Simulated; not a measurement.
Values are calculated unless marked as measured or tabulated.
Ac4+, configuration [Hg] 6p5. Level of theory: scalar-relativistic Kohn-Sham, r2SCAN, spin-polarised, spherical densities, finite nucleus; open shells are filled with parallel spins first (spin-orbit coupling, left out, can overturn this in heavy ions); meta-GGA in the generalised Kohn-Sham scheme; Fermi nuclear charge, rms radius 5.6697 fm (a radial shooting solver on a logarithmic mesh with Libxc functionals).

Unscreened Slater integrals over Kohn-Sham orbitals (hartree). They are taken over the spin-up orbitals.

F0(6p,6p): 0.48144
F2(6p,6p): 0.26610
F0(6p,6s): 0.51772
G1(6p,6s): 0.33143
F0(6p,5d): 0.58160
F2(6p,5d): 0.20072
G1(6p,5d): 0.063753
G3(6p,5d): 0.060140
F0(6s,6s): 0.56897
F0(6s,5d): 0.66767
G2(6s,5d): 0.12022
F0(5d,5d): 0.93808
F2(5d,5d): 0.49740
F4(5d,5d): 0.33778

Derived for the open shells (J is the average intra-shell exchange parameter used in DFT+U). 6p: J = F2/5 = 0.05322 hartree.

Timing: the calculation behind this took 0.24 s (wall time) on one thread of Arm Neoverse V2. The host was shared with other jobs.
